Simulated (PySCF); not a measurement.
Compound: CH6AlClSi.
Numbering: `[SiH3:1][CH2:2][AlH:3][Cl:4]` (hydrogens: H5, H6, H7 on Si1; H8, H9 on C2; H10 on Al3)

Cartesian coordinates in Å at the PBE0-D3(BJ)/def2-SVP level; atoms count from 1:
```xyz
10
CH6AlClSi angstrom
Si    -1.5081    0.1497    0.2500
C      0.0856   -0.1130   -0.7013
Al     1.7246   -0.0629    0.3417
Cl     3.5445   -0.3412   -0.6885
H     -1.6413   -0.8865    1.3222
H     -1.5022    1.4937    0.9090
H     -2.7148    0.0666   -0.6307
H      0.0507   -1.0924   -1.2140
H      0.1704    0.6390   -1.5073
H      1.8197    0.1568    1.9038
```

Method used: MP2 and CCSD/aug-cc-pVDZ in PySCF, restricted Hartree–Fock reference, 16 core orbitals frozen, non-relativistic, gas phase, PBE0-D3(BJ)/def2-SVP geometry.

E(HF) = -1031.79500 Eh.

Q: How large is the problem?

A: 158 basis functions and 56 electrons; 16 orbitals frozen, which leaves o = 12 correlated occupied and v = 130 virtual orbitals. That is o·v = 1560 singles and o·v(o·v + 1)/2 = 1217580 distinct closed-shell doubles amplitudes before symmetry; the costliest CCSD step grows as o²v⁴ = 4.1 × 10^10.

Q: What are the MP2 and CCSD correlation energies?

A: MP2 -0.4717 Eh and CCSD -0.5310 Eh, which gives totals of -1032.26672 and -1032.32602 Eh. That is 0.602 eV for each correlated electron at CCSD (1394 kJ/mol in all, 0.051 % of the total energy); MP2 gives 88.8 % of the CCSD value.

Q: What is the T1 diagnostic?

A: 0.0107, below the customary warning level of 0.02. It is the norm of the spatial-orbital singles amplitudes over the root of the number of correlated electrons, so the norm is 0.052.

Q: How does correlation change the dipole moment?

A: HF gives 1.29 D and CCSD (unrelaxed density) 1.15 D, a change of -0.14 D.

No triples correction and no basis-set extrapolation were made.

The job also held the EOM ionisation roots. The run took 3.1 min wall on Arm Neoverse V2, one thread, shared host.

One conformer stands for the species.
